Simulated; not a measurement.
Two structures of C2H5AlF2, singlet, reached by relaxing down either side of one saddle point (PBE0-D4/def2-TZVP). Energies are electronic, without zero-point energy. Program: an electronic-structure code. Basis: def2-TZVPP and def2-QZVPP. Cores are frozen in the correlated methods. Extrapolation: Hartree–Fock as exp(−7.88 √X), correlation as X^−2.97. First:

```json
{"atom": "Al1", "x (Å)": "-0.4523", "y (Å)": "1.4310", "z (Å)": "0.7053"}
{"atom": "C2", "x (Å)": "0.5259", "y (Å)": "-0.1995", "z (Å)": "0.3346"}
{"atom": "C3", "x (Å)": "0.0003", "y (Å)": "-1.0463", "z (Å)": "-0.8246"}
{"atom": "H4", "x (Å)": "-1.0297", "y (Å)": "-1.3687", "z (Å)": "-0.6565"}
{"atom": "F5", "x (Å)": "-1.7673", "y (Å)": "1.8809", "z (Å)": "-0.1751"}
{"atom": "F6", "x (Å)": "-0.0087", "y (Å)": "2.4437", "z (Å)": "1.9234"}
{"atom": "H7", "x (Å)": "1.5726", "y (Å)": "0.0815", "z (Å)": "0.1654"}
{"atom": "H8", "x (Å)": "0.5465", "y (Å)": "-0.7837", "z (Å)": "1.2628"}
{"atom": "H9", "x (Å)": "0.0079", "y (Å)": "-0.4932", "z (Å)": "-1.7665"}
{"atom": "H10", "x (Å)": "0.6049", "y (Å)": "-1.9458", "z (Å)": "-0.9689"}
```

Second:

```
atom    x (Å)    y (Å)    z (Å)
 Al1  -1.1011   0.7862   0.3672
  C2   1.2449  -0.1785  -0.0295
  C3   0.3516  -1.0285  -0.5420
  H4  -2.3421  -0.0141  -0.1714
  F5  -0.6017   2.1334  -0.4580
  F6  -0.7689   0.7448   1.9900
  H7   1.6679   0.6230  -0.6247
  H8   1.5688  -0.2544   1.0025
  H9   0.0395  -0.9680  -1.5798
 H10  -0.0589  -1.8438   0.0455
```

(1) Which bonds change from the first to the second?

(2) Give the saddle point's structure and its height above each. (An estimate is asked for; the value comes from the calculation.)

No T1 diagnostic of these runs exceeds 0.015. The end structure is not quite a true minimum (one mode of 32i cm⁻¹).

Answers

(1) C₂H₅AlF₂ ([CH3][CH2][Al]([F])[F]) → AlHF₂ ([F][AlH][F]) + C₂H₄ (C=C); bonds formed: Al1–H4; bonds broken: Al1–C2, C3–H4.

(2) Computed: 181.8 kJ/mol above the first and 94.0 kJ/mol above the second (CCSD(T) at an estimated basis limit (MP2 extrapolated from triple and quadruple zeta, plus CCSD(T) − MP2 in triple zeta)).
Al1  (-0.698, 0.889, 0.450)
C2  (1.079, -0.110, 0.003)
C3  (0.095, -0.954, -0.522)
H4  (-1.508, -0.360, -0.293)
F5  (-0.823, 2.283, -0.425)
F6  (-0.974, 0.889, 2.078)
H7  (1.630, 0.536, -0.670)
H8  (1.532, -0.361, 0.955)
H9  (-0.118, -0.967, -1.585)
H10  (-0.215, -1.846, 0.010)
(Å)

Such eliminations are a main way in which metal alkyl precursors decompose in metal-organic vapour deposition.

Labels in which every atom is bracketed show which atoms are joined, not bond orders.

For scale, one of the runs: CCSD(T)/def2-TZVPP, 236 basis functions, launched by `dft run in.yaml --threads 4 --pin off --events-out ev --progress --plain --max-ram 9574MiB`. Time: 2.1 min of wall clock on 4 CPU threads of an Arm Neoverse V1; the host was shared. Peak host memory: 4.5 GiB.
